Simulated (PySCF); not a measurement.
Ligand exchange on a metal centre used in film growth or etching (Zn CH3-N(CH3)2). All species are isolated molecules in the gas phase. One relaxed conformer stands for each flexible species; it need not be the lowest.

Calculation: PySCF with B3LYP-D3(BJ)/def2-TZVP // BP86-D3(BJ)/def2-SVP. All candidates: neutral, multiplicity 1. B3LYP has the VWN-RPA correlation part, as in Gaussian. 

| Item | Value |
|---|---|
| LUMO | -0.55 eV |
| HOMO–LUMO gap | 5.00 eV |
| HOMO | -5.55 eV |

Say which member has these values.
A) [Zn(CH3)2]
B) [Zn(CH3)(N(CH3)2)]
C) [Zn(N(CH3)2)2]

C, [Zn(N(CH3)2)2]. The others give [Zn(CH3)(N(CH3)2)]: -0.29 eV, 5.08 eV, -5.37 eV; [Zn(CH3)2]: -0.10 eV, 6.84 eV, -6.94 eV
